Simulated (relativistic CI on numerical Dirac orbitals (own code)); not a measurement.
# Radial parameters of Rf³¹⁺

Computed by Dirac-Coulomb-Breit CI, separate exchange-only KLI orbitals for each configuration, a model potential for QED, unscaled Slater integrals (own radial code, finite nucleus).

Slater integrals F^k, G^k are unscaled and averaged over j, outside the closed core [Kr] 4d10 4f14; ζ comes from projecting the Hamiltonian with its Breit term on Σ l·s of the shell.

- 5s²5p⁶5d⁵: F^2(5d,5d) = 171660, F^4(5d,5d) = 118930, ζ(5d) = 78374 cm⁻¹; <r>(5d) = 0.6054, <r^2>(5d) = 0.4121 (bohr units).
- 5s²5p⁶5d⁴5f: F^2(5d,5d) = 171680, F^4(5d,5d) = 118940, ζ(5d) = 78577, F^2(5d,5f) = 162910, F^4(5d,5f) = 111640, G^1(5d,5f) = 201370, G^3(5d,5f) = 129850, G^5(5d,5f) = 95210, ζ(5f) = 13501 cm⁻¹; <r>(5d) = 0.6052, <r^2>(5d) = 0.4119, <r>(5f) = 0.6478, <r^2>(5f) = 0.4757 (bohr units).
- 5s²5p⁵5d⁶: ζ(5p) = 784730, F^2(5d,5d) = 171740, F^4(5d,5d) = 118980, F^2(5p,5d) = 177090, G^1(5p,5d) = 218270, G^3(5p,5d) = 139720, ζ(5d) = 78672 cm⁻¹; <r>(5p) = 0.5542, <r^2>(5p) = 0.3444, <r>(5d) = 0.6051, <r^2>(5d) = 0.4116 (bohr units).

Problem. Give the Racah parameters of the d shell in 5s²5p⁶5d⁵.

Solution. B = F²/49 − 5F⁴/441 = 2155 cm⁻¹ and C = 35F⁴/441 = 9439 cm⁻¹.

Averages of the first 10 configurations, taken without configuration mixing, which lowers the lowest level and can move excited configurations by several eV; other configurations of the list can lie among them:

```csv
Configuration,Parity,States,Average energy above the lowest level (eV)
5s²5p⁶5d⁵,even,252,50.5
5s²5p⁶5d⁴5f,odd,2940,238.8
5s²5p⁵5d⁶,odd,1260,260.2
5s²5p⁶5d⁴6p,odd,1260,347.6
5s²5p⁶5d³5f6s,odd,3360,453.6
5s²5p⁶5d³6s6p,odd,1440,562.7
5s²5p⁶5d³6s²,even,120,481.5
5s²5p⁶5d²5f6s²,odd,630,672.4
5s²5p⁶5d²6s²6p,odd,270,781.9
5p⁶5d⁷,even,120,867.2
```

Time and hardware: the run behind this took 1.5 s on one thread of Intel Xeon Platinum 8375C (Ice Lake). The host was shared with other jobs.
